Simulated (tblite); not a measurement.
Species: C4H13NS2Si.
Z-matrix (Å and degrees, GFN2-xTB geometry), rows numbered from 1:
```
C 
N   1  1.4395
Si  2  1.7007  1  122.73
S   3  2.1428  2  103.27  1   176.24
C   4  1.8418  3   99.22  2   179.81
C   5  1.5203  4  109.63  3    94.11
C   5  1.5201  4  109.06  3  -143.94
S   7  1.8215  5  112.60  4    69.95
H   1  1.0949  2  112.28  3   -90.45
H   1  1.0910  2  110.36  3   148.35
H   1  1.0871  2  108.72  3    29.23
H   2  1.0085  1  112.95  3   156.15
H   3  1.4616  2  109.94  1   -67.92
H   3  1.4693  2  117.19  1    58.37
H   5  1.0922  4  106.97  3   -25.65
H   6  1.0875  5  110.30  4   -57.40
H   6  1.0878  5  109.91  4    62.19
H   6  1.0888  5  110.40  4  -177.58
H   7  1.0906  5  110.29  4  -172.91
H   7  1.0901  5  110.72  4   -51.56
H   8  1.3304  7   95.12  5   -60.20
```

Computed with GFN2-xTB (tblite): harmonic, unscaled wavenumbers at the GFN2-xTB geometry, gas phase. The method is semi-empirical: single wavenumbers can be off by several per cent or more. Modes of hydrogen on silicon and sulfur can be 10 to 20 % off. One conformer, not necessarily the lowest.

Harmonic wavenumbers (cm⁻¹): 25.2, 35.0, 81.6, 91.2, 98.7, 124.2, 154.8, 186.7, 212.2, 255.4, 274.3, 308.6, 346.8, 401.9, 422.0, 522.5, 548.5, 580.8, 639.0, 731.7, 742.4, 784.2, 817.8, 852.5, 922.9, 947.9, 1025.7, 1067.9, 1080.8, 1107.9, 1111.5, 1146.1, 1171.8, 1235.3, 1248.2, 1301.7, 1361.7, 1405.1, 1425.8, 1431.8, 1483.8, 1491.5, 1493.2, 1501.7, 2183.3, 2268.8, 2436.1, 2922.2, 2950.4, 2983.5, 2986.4, 2991.0, 3015.6, 3035.6, 3039.2, 3040.0, 3453.2.

A = 2048, B = 543.0, C = 469.1 MHz; mass 167.026 u (most abundant isotopes); point group C1, symmetry number 1.

Problem. Zero-point energy?

Solution. Half the sum of the wavenumbers: 35753 cm⁻¹ = 102.22 kcal/mol.

Problem. What is S at 400 K and 1 bar for an ideal gas of classical rigid rotors and harmonic oscillators?

Solution. Translation 42.73, rotation 31.68, vibration 57.14: S = 131.6 cal/(mol K).

Problem. And Cp and H(400 K) − H(0)?

Solution. Cp = 56.92 cal/(mol K), of which vibrations give 48.97 (their classical limit is 57 R = 113.3); H(400 K) − H(0) = 14.09 kcal/mol without the zero-point energy, 10.91 from vibrations.

Problem. What must be added to the electronic energy to get the Gibbs energy at 400 K and 1 bar?

Solution. ZPE + [H(400 K) − H(0)] − T·S = 102.22 + 14.09 − 52.62 = 63.69 kcal/mol.

Problem. How do the functions run with temperature in this model?

Solution. 
```csv
T (K),S (cal/(mol K)),Cp (cal/(mol K)),H − H(0) (kcal/mol),G − H(0) (kcal/mol),ln q(vib)
50,64.8,17.0,0.61,-2.64,1.40
100,79.1,24.7,1.66,-6.25,3.56
298.15,116.4,46.8,8.80,-25.89,11.43
373.15,127.7,54.4,12.60,-35.05,14.10
500,145.2,65.5,20.23,-52.37,18.37
750,175.0,81.3,38.72,-92.51,26.11
1000,199.9,92.0,60.47,-139.46,33.07
```

q(vib) and H(0) count from the zero-point level.

Problem. Blend soft modes into free rotors: weight 1/[1 + (100 cm⁻¹/ν̃)⁴] for the oscillator and the rest for a rotor with moment μB/(μ + B), μ = h/(8π²ν), B = 10⁻⁴⁴ kg m². What vibrational entropy results?

Solution. 50.95 cal/(mol K) in place of 57.14, which changes −T·S at 400 K by +2.48 kcal/mol.

Problem. Which modes carry the vibrational entropy at 400 K?

Solution. 25.2 cm⁻¹: 6.76; 35.0 cm⁻¹: 6.11; 81.6 cm⁻¹: 4.43; 91.2 cm⁻¹: 4.21; 98.7 cm⁻¹: 4.06; 124.2 cm⁻¹: 3.60 cal/(mol K); the other 51 give 27.97 together.

Hindered rotation and anharmonicity are outside this model. Other conformers, if any are populated, would add a mixing term that is left out. The structure is chiral; the term R ln 2 for an equal mix with its mirror image is left out.

The run took 1.8 s on one thread, Arm Neoverse N1 (aarch64), shared host with 64 logical CPUs at a one-minute load of 56. This covers the Hessian and the dipole derivatives.
